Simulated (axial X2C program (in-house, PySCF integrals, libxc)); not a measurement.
## Which molecule has these constants?

Computed with an in-house all-electron X2C program for linear molecules (integrals from PySCF), spin-free (one-electron X2C) or two-component (2c: spin–orbit coupling with atomic mean-field Coulomb and Gaunt terms, which also bring small scalar terms), in Dyall basis sets with cores contracted in-house; open shells are unrestricted.

A two-component PBE0 calculation in a Dyall 3-zeta basis gave Re = 2.287 Å, ωe = 432.8 cm⁻¹, De = 1.59 eV, Ω = 1/2.

Which molecule is it?
A. LiI⁻
B. LiAt⁻
C. LiBr⁻
D. LiF⁻

C. The others have LiF⁻ 1.610 Å and 790.6 cm⁻¹ (Ω = 1/2); LiAt⁻ 2.663 Å and 323.4 cm⁻¹ (Ω = 1/2); LiI⁻ 2.545 Å and 362.7 cm⁻¹ (Ω = 1/2).

Each entry is the lowest single determinant of a limited PBE0 search at one distance. De goes to single-determinant-based atoms at the same level (for ions the charge split of lowest energy) and is withheld (n/a) where an atom does not fit its ground term or J level. Main or longest-lived isotopes.

Run times: 4 timed runs behind this (inputs of 2 atoms) took 1.6 to 31 s of wall time each, on one thread of Arm Neoverse V1 or Intel Xeon 6975P-C (Granite Rapids), where recorded. Some hosts were shared with other jobs.
